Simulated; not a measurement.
The aim was a calculation of HIn (SMILES [InH]), singlet, geometry from GFN2-xTB (such geometries of metal compounds can be far from the true shape) (core potentials on In) with HF/def2-SVP.

The program was given this input:
Input:
```yaml
crystal:
  periodic: [false, false, false]
  atoms:
    - {symbol: In, position_ang: [-0.00000000, -0.00000000, -0.03940380]}
    - {symbol: H, position_ang: [0.00000000, 0.00000000, 1.93078643]}
basis:
  gaussian:
    orbitals: def2-SVP
hamiltonian:
  xc: hf
total_charge: 1
```

What the program printed (banner, timings and long lists left out):

```
Functional definition: HF
390 factors; integrals over basis functions are off by at most 6.3e-4 eV
mean field evaluation 1: about -5156.3556 eV, gradient 4.8e0 eV
mean field evaluation 2: about -5156.3622 eV, gradient 4.8e0 eV
mean field evaluation 4: about -5156.6058 eV, gradient 4.4e-1 eV
mean field evaluation 8: about -5156.6091 eV, gradient 3.0e-1 eV
mean field evaluation 16: about -5156.6307 eV, gradient 9.2e-2 eV
mean field evaluation 32: about -5155.3931 eV, gradient 9.1e0 eV
mean field -5156.63100131 eV, -189.5026940081 hartree, gradient 3.0e-5 eV, S^2 0.750000; 0 other end points of the search recorded, 0 dependent functions left out
reference -5156.63100131 eV, -189.5026940081 hartree; 11, 10 occupied and 20, 21 virtual orbitals, 390 factors
Total energy: -5156.63100131 eV, -189.5026940081 hartree
```

Question: Why isn't this the intended calculation, and what should change?

Answer: The charge was typed as 1. The run ends without an error, but with the wrong result: -189.50269 Eh against -189.76996 Eh for the correct input (167.7 kcal/mol). Signs: <S^2> 0.75 in place of 0.00. Mend: total_charge 0.
```diff
   xc: hf
-total_charge: 1
```
